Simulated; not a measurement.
The inner images of a band of CH2O3Si (7 atoms, charge 0, multiplicity 1) are given out of order.

These are results of RKS B3LYP-D4/cc-pVDZ, not measurements.

Image 0:

```xyz
7
Properties=species:S:1:pos:R:3
O -1.435 -1.409 0.753
Si -0.210 -1.689 -0.358
C 0.360 0.260 -0.218
O -0.241 1.022 0.523
O 1.406 0.664 -0.963
H -1.423 -0.465 1.040
H 1.543 1.617 -0.777
```

Image 6:

```xyz
7
Properties=species:S:1:pos:R:3
O -1.333 -1.451 0.654
Si -0.054 -1.476 -0.420
C 0.273 0.518 -0.064
O -0.464 1.076 0.726
O 1.257 1.230 -0.662
H -1.427 -0.536 1.023
H 1.748 0.640 -1.257
```

Question: Put them in order from the first end to the last, with their energies above the first end.
A.
```xyz
7
Properties=species:S:1:pos:R:3
O -0.996 -1.594 0.936
Si 0.358 -1.531 -0.044
C 0.131 0.512 -0.231
O -0.880 0.979 0.259
O 0.930 1.340 -0.952
H -1.370 -0.682 1.039
H 1.827 0.977 -1.006
```
B.
```xyz
7
Properties=species:S:1:pos:R:3
O -1.117 -1.565 0.943
Si 0.125 -1.612 -0.184
C 0.157 0.429 -0.284
O -0.610 1.068 0.403
O 0.972 1.061 -1.208
H -1.365 -0.633 1.143
H 1.838 1.252 -0.813
```
C.
```xyz
7
Properties=species:S:1:pos:R:3
O -1.053 -1.584 0.945
Si 0.240 -1.583 -0.119
C 0.155 0.472 -0.252
O -0.758 1.017 0.334
O 0.917 1.224 -1.110
H -1.358 -0.659 1.109
H 1.857 1.113 -0.908
```
D.
```xyz
7
Properties=species:S:1:pos:R:3
O -1.195 -1.536 0.918
Si 0.001 -1.626 -0.256
C 0.159 0.394 -0.316
O -0.464 1.103 0.448
O 1.117 0.851 -1.182
H -1.395 -0.597 1.134
H 1.777 1.412 -0.747
```
E.
```xyz
7
Properties=species:S:1:pos:R:3
O -1.297 -1.491 0.861
Si -0.130 -1.650 -0.334
C 0.232 0.342 -0.303
O -0.348 1.100 0.453
O 1.297 0.702 -1.057
H -1.422 -0.548 1.111
H 1.670 1.544 -0.732
```

Answer: E (+0.09 eV), D (+0.42 eV), B (+0.64 eV), C (+0.50 eV), A (+0.28 eV).

Run time: 3.4 min on 1 thread of Intel(R) Xeon(R) Processor @ 2.70GHz, on a shared host, peak memory 0.17 GiB.
